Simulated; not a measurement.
Reactions of `[Br][Al]1[CH2][CH2]1`.

Calculated with an electronic-structure code (gas phase, PBE0-D4/def2-TZVP geometries, no zero-point term in ΔE). CCSD(T)/CBS adds triple-zeta CCSD(T) − MP2 to the extrapolated MP2 energy (def2 sets, frozen cores). def2 core potentials past Kr. For Br, Sn outer-core shells are correlated without core-valence functions, which leaves a few kJ/mol of doubt a bond. Scalar relativity is left out up to krypton. Each species was taken in one conformer, which may not be the lowest.

```
                                                                                     reaction  HF/CBS(def2) (kJ/mol)  CCSD(T)/CBS(def2) (kJ/mol)
  `[Br][Al]1[CH2][CH2]1` + `[CH3][SnH2][CH2]F` → `[CH3][Al]1[CH2][CH2]1` + `F[CH2][SnH2][Br]`                     26                          33
        `[Br][Al]1[CH2][CH2]1` + `N[Si](O)(F)Br` → `[NH2][Al]1[CH2][CH2]1` + `O[Si](F)(Br)Br`                     71                          55
      `[Br][Al]1[CH2][CH2]1` + `[CH3][Zn][CH]=N` → `N=[CH][Al]1[CH2][CH2]1` + `[CH3][Zn][Br]`                    -35                         -18
`[Br][Al]1[CH2][CH2]1` + `C=[C](Cl)[AlH][SiH3]` → `[SiH3][AlH][Al]1[CH2][CH2]1` + `C=C(Cl)Br`                    237                         204
      `[Br][Al]1[CH2][CH2]1` + `[Cl][SnH2][Cl]` → `[CH2]1[CH2][AlH]1` + `[Cl][SnH]([Cl])[Br]`                     60                          55
```

Largest T1 diagnostic: 0.017, for `[SiH3][AlH][Al]1[CH2][CH2]1`.

Wall times of runs on species here (5 to 13 atoms): PBE0-D4/def2-TZVP relaxation (16 runs), 9 to 70 s each on 2 to 4 threads, plus one NVIDIA H100 GPU for one of the runs; PBE0-D4/def2-TZVP vibrational analysis (14 runs), 22 s to 3.7 min each on 2 to 4 threads, plus one NVIDIA H100 GPU for one of the runs. They ran on various AMD EPYC, Arm Neoverse and Intel Xeon processors (where recorded). Some hosts and some GPUs were shared, and the program was a development build.
